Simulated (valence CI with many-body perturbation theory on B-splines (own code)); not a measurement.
## Level structure of Bk⁴⁶⁺

Calculated by valence CI with perturbative core correlation (CI+MBPT): five valence electrons over a frozen Dirac-Fock core [Kr] 4d10, a basis of 7 s, 7 p, 7 d, 7 f, 4 g, 2 h functions for each j, with the one-electron correlation potential Σ1 (screened to all orders), the two-electron term Σ2, the three-electron term Σ3, Breit, model QED; selected single and double excitations, second order for the rest, scaled by the run's own slope (own B-spline code, finite nucleus).

No measured spectrum was set against this ion. As an estimate, large intervals hold to a few tenths of a per cent, small ones and those within an open d or f shell to about a per cent. Among the levels kept, up to 920 cm⁻¹ of a level comes from second order outside the variational space, and about a tenth of that is noise between levels of different J, which matters for small intervals. Only levels of the ground parity were solved; by the run's estimate the other parity begins above the list, which can be wrong where configurations are misplaced.

Levels 1 to 45 of 194, with energies above the lowest level, (4f5/2^5) J=5/2. "Leading %" is the weight of the configuration and term that name the level; weights of strongly mixed levels are sums over their largest components and can fall short. In the jj column 3d3/2^4 stands for four electrons in 3d with j = 3/2. Lifetimes count E1, E2, E3, M1 and M2 decay at the calculated energies, and are blank where another channel may lead or the interval is too uncertain; long ones can be off by a factor of two.

```
No.  Configuration  Term     J  E (cm⁻¹)  Leading %  Lifetime              Leading jj       g
  1            4f5   4G°   5/2         0         36                    4f5/2^5 (94 %)   0.730
  2            4f5   6H°   7/2    118410         44   14.6 μs    4f5/2^4 4f7/2 (95 %)   0.962
  3            4f5   6H°   5/2    130440         32   16.7 μs    4f5/2^4 4f7/2 (92 %)   0.910
  4            4f5   4F°   3/2    137490         37   27.7 μs    4f5/2^4 4f7/2 (96 %)   0.843
  5            4f5   6F°   1/2    151720         41   6.25 ms    4f5/2^4 4f7/2 (91 %)  -0.118
  6            4f5   2L°  15/2    161820         28              4f5/2^4 4f7/2 (97 %)   0.993
  7            4f5   6H°   9/2    163700         29    345 μs    4f5/2^4 4f7/2 (85 %)   1.007
  8            4f5   4I°  11/2    177010         22   19.1 ms    4f5/2^4 4f7/2 (90 %)   1.007
  9            4f5   4L°  13/2    182510         20   10.7 ms    4f5/2^4 4f7/2 (90 %)   0.999
 10            4f5   6F°   7/2    190220         23   98.2 μs    4f5/2^4 4f7/2 (77 %)   1.097
 11            4f5   4G°   9/2    212330         17    286 μs    4f5/2^4 4f7/2 (79 %)   1.105
 12            4f5   4P°   5/2    230070         20   54.2 μs    4f5/2^4 4f7/2 (79 %)   1.288
 13            4f5   4G°  11/2    238260         26    568 μs    4f5/2^4 4f7/2 (77 %)   1.135
 14            4f5   4P°   3/2    251620         28    314 μs    4f5/2^4 4f7/2 (89 %)   1.550
 15            4f5   6H°   9/2    270880         29   7.37 μs  4f5/2^3 4f7/2^2 (87 %)   1.011
 16            4f5   6F°   5/2    275910         31   6.35 μs  4f5/2^3 4f7/2^2 (92 %)   0.905
 17            4f5   4M°  15/2    284050         34   16.5 μs  4f5/2^3 4f7/2^2 (96 %)   1.063
 18            4f5   4F°   3/2    286400         49   9.84 μs  4f5/2^3 4f7/2^2 (95 %)   0.744
 19            4f5   6H°  11/2    286900         40   14.5 μs  4f5/2^3 4f7/2^2 (83 %)   1.034
 20            4f5   6H°  13/2    292760         34   18.4 μs  4f5/2^3 4f7/2^2 (88 %)   1.049
 21            4f5   2P°   1/2    292970         54   9.75 μs  4f5/2^3 4f7/2^2 (90 %)   0.230
 22            4f5   2G°   7/2    293680         25   9.31 μs  4f5/2^3 4f7/2^2 (80 %)   1.017
 23            4f5   4M°  17/2    300740         53   21.0 μs  4f5/2^3 4f7/2^2 (99 %)   1.016
 24            4f5   4G°   7/2    312370         37   16.7 μs  4f5/2^3 4f7/2^2 (88 %)   1.008
 25            4f5   2D°   5/2    316830         20   11.1 μs  4f5/2^3 4f7/2^2 (77 %)   1.120
 26            4f5   6F°   9/2    319630         31   18.0 μs  4f5/2^3 4f7/2^2 (77 %)   1.073
 27            4f5   4L°  15/2    324860         49   31.6 μs  4f5/2^3 4f7/2^2 (95 %)   1.001
 28            4f5   4H°   9/2    326900         32   27.1 μs  4f5/2^3 4f7/2^2 (91 %)   1.032
 29            4f5   4D°   7/2    326980         29   84.7 μs    4f5/2^4 4f7/2 (62 %)   1.312
 30            4f5   2N°  19/2    327720         35   3.32 ms  4f5/2^3 4f7/2^2 (94 %)   1.030
 31            4f5   2N°  21/2    330310         46    6.30 s  4f5/2^3 4f7/2^2 (98 %)   1.034
 32            4f5   4P°   3/2    330750         36   21.6 μs  4f5/2^3 4f7/2^2 (89 %)   1.522
 33            4f5   4H°  11/2    333970         24   40.5 μs  4f5/2^3 4f7/2^2 (92 %)   1.039
 34            4f5   2M°  17/2    334970         50   14.6 ms  4f5/2^3 4f7/2^2 (98 %)   1.000
 35            4f5   4K°  13/2    336340         43   31.9 μs  4f5/2^3 4f7/2^2 (94 %)   0.993
 36            4f5   2K°  13/2    339970         32   33.6 μs  4f5/2^3 4f7/2^2 (96 %)   1.026
 37            4f5   4G°   5/2    348710         39   28.2 μs  4f5/2^3 4f7/2^2 (89 %)   0.845
 38            4f5   6F°  11/2    348900         27   19.0 μs  4f5/2^3 4f7/2^2 (69 %)   1.092
 39            4f5   4F°   9/2    348970         24   15.9 μs  4f5/2^3 4f7/2^2 (92 %)   1.062
 40            4f5   2K°  15/2    362800         39   56.9 μs  4f5/2^3 4f7/2^2 (93 %)   1.072
 41            4f5   4D°   7/2    365590         24   19.5 μs  4f5/2^3 4f7/2^2 (80 %)   1.118
 42            4f5   4G°   5/2    365930         38   10.7 μs  4f5/2^3 4f7/2^2 (91 %)   1.118
 43            4f5   2H°  11/2    372610         40   23.1 μs  4f5/2^3 4f7/2^2 (91 %)   1.003
 44            4f5   2D°   3/2    376610         27   23.3 μs  4f5/2^3 4f7/2^2 (94 %)   1.272
 45            4f5   4H°   7/2    377090         28   48.1 μs  4f5/2^3 4f7/2^2 (89 %)   0.937
```

Where two levels of one J and parity lie close, their mixing, g and order are uncertain.

The ionisation energy to 4f4 5I_4 of the next ion comes out as 2357.2 eV (NIST: 2320 ± 120 eV (theoretical)). All 194 levels together are meant to be complete up to 888870 cm⁻¹.

The calculation behind this needed 5 min of wall time on one thread of Intel Xeon at 2.3 GHz. The host was shared, so the time is rough.
